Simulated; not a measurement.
# Cost against result

Saddle point of CH7BOS, singlet (BH₃S ([BH2][SH]) + CH₄O ([CH3][OH]) → CH₅BO ([BH2][O][CH3]) + H₂S; bonds formed: S2–H5; dative contacts that become bonds: B1–O6; bonds broken: B1–S2, H5–O6), PBE0-D4/def2-TZVP structure:

```tsv
atom	x (Å)	y (Å)	z (Å)
B1	0.2092	-0.7296	-0.7378
S2	2.1060	-0.7001	0.0612
H3	0.2909	-0.7424	-1.9334
H4	-0.3425	-1.6488	-0.1916
H5	1.1191	0.4126	0.3703
O6	-0.1401	0.6153	-0.1521
C7	-1.2601	0.6769	0.7076
H8	2.6934	0.0160	-0.9123
H9	-1.1653	-0.0288	1.5407
H10	-1.3407	1.6932	1.0961
H11	-2.1699	0.4355	0.1513
```

Barriers are electronic and count from the start structure reached by relaxing down the imaginary mode.

Computed with an electronic-structure code (basis: as named in each row); correlated methods freeze the cores. B3LYP uses VWN-RPA correlation. Extrapolation: Hartree–Fock as exp(−7.88 √X), correlation as X^−2.97.

Times are rough, for one single point on 4 threads of a shared host (Arm Neoverse N1).

The estimate by CCSD(T) at an estimated basis limit (MP2 extrapolated from triple and quadruple zeta, plus CCSD(T) − MP2 in triple zeta) is 18.26 kcal/mol.

```
      method       basis  time (s)  barrier (kcal/mol)  method less estimate
          HF      STO-3G   under 1               26.87                  8.61
      PBE-D4      STO-3G   under 1               -1.03                -19.29
       SPW92    def2-SVP   under 1                7.43                -10.83
    B3LYP-D4       6-31G         1               20.93                  2.67
      PBE-D4    def2-SVP         1               10.06                 -8.20
     PBE0-D4    def2-SVP         1               13.91                 -4.34
       SPW92  def2-TZVPP         2                9.62                 -8.64
      PBE-D4  def2-TZVPP         3               12.00                 -6.26
     BLYP-D4  def2-TZVPP         3               13.40                 -4.86
    BHLYP-D4  def2-TZVPP         3               20.29                  2.04
    B3LYP-D4  def2-TZVPP         3               16.13                 -2.13
     PBE0-D4  def2-TZVPP         4               15.47                 -2.79
CAM-B3LYP-D4  def2-TZVPP         4               17.43                 -0.82
     CCSD(T)    def2-SVP         4               16.65                 -1.60
     wB97M-V    def2-SVP         5               15.88                 -2.38
   r2SCAN-D4  def2-TZVPP         6               14.23                 -4.03
  r2SCAN0-D4  def2-TZVPP         6               16.77                 -1.49
  RPA on PBE  def2-TZVPP         6               16.75                 -1.50
      B2PLYP  def2-TZVPP         7               17.01                 -1.25
    PBE-QIDH  def2-TZVPP         7               17.53                 -0.72
     wB97X-V  def2-TZVPP        10               18.06                 -0.20
     wB97M-V  def2-TZVPP        11               17.86                 -0.40
      B97M-V  def2-TZVPP        12               17.44                 -0.81
         MP2  def2-QZVPP        27               16.92                 -1.34
     CCSD(T)  def2-TZVPP       130               18.09                 -0.16
```

All methods are single points on the PBE0-D4 structures; a negative value means that the method puts the saddle structure below the start.

No T1 diagnostic of these runs exceeds 0.013.

Labels in which every atom is bracketed show which atoms are joined, not bond orders.
